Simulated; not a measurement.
Calculated with an electronic-structure code (gas phase, PBE0-D4/def2-TZVP geometries, no zero-point term in ΔE). CCSD(T)/CBS is the MP2 limit (def2-TZVPP, def2-QZVPP) plus CCSD(T) − MP2 in def2-TZVPP, frozen cores. Functionals use def2-TZVPP. B3LYP here is the variant with VWN-RPA as its local correlation; programs differ in this. For As outer-core shells are correlated without core-valence functions, which leaves a few kJ/mol of doubt a bond. Scalar relativity is left out up to krypton. One conformer a species, not always the lowest.

Reaction (redistribution): `CN[SiH](N)N` + `[SiH3][AsH2]` → `CN[SiH](N)[SiH3]` + `N[AsH2]`

| level | ΔE (kJ/mol) | difference from CCSD(T)/CBS |
| --- | --- | --- |
| B3LYP-D4 | 144.9 | -7.7 |
| ωB97X-V | 143.9 | -8.7 |
| B2PLYP | 149.1 | -3.5 |
| PBE | 135.6 | -17.0 |
| r2SCAN | 149.8 | -2.8 |
| PBE0 | 143.8 | -8.8 |
| B3LYP | 144.6 | -8.0 |
| HF/def2-TZVPP | 153.1 | 0.5 |
| MP2/def2-TZVPP | 156.9 | 4.3 |
| SCS-MP2/def2-TZVPP | 151.0 | -1.6 |
| CCSD/def2-TZVPP | 149.8 | -2.8 |
| CCSD(T)/def2-TZVPP | 148.4 | -4.2 |
| HF/def2-QZVPP | 152.8 | 0.2 |
| MP2/def2-QZVPP | 159.2 | 6.6 |
| HF/CBS(def2) | 152.8 | 0.2 |
| CCSD/CBS(def2) | 153.9 | 1.3 |
| CCSD(T)/CBS | 152.6 | 0 |

Largest T1 diagnostic among the species: 0.011.

From PBE to PBE0 (25 % exact exchange), in def2-TZVPP and without D4, ΔE moves by +8.3 kJ/mol.

CCSD(T)/CBS has its own doubt, a few kJ/mol and more with outer-core shells, so smaller differences from it don't rank the levels.

Wall times of runs on species here (6 to 15 atoms): PBE0-D4/def2-TZVPP single point (4 runs), 1.2 to 7 s each on 2 to 4 threads, plus one NVIDIA H100 GPU for one of the runs; PBE0-D4/def2-TZVP vibrational analysis (2 runs), 34 to 45 s each on 2 to 4 threads. They ran on various AMD EPYC, Arm Neoverse and Intel Xeon processors. The hosts and some GPUs were shared, and the program was a development build.
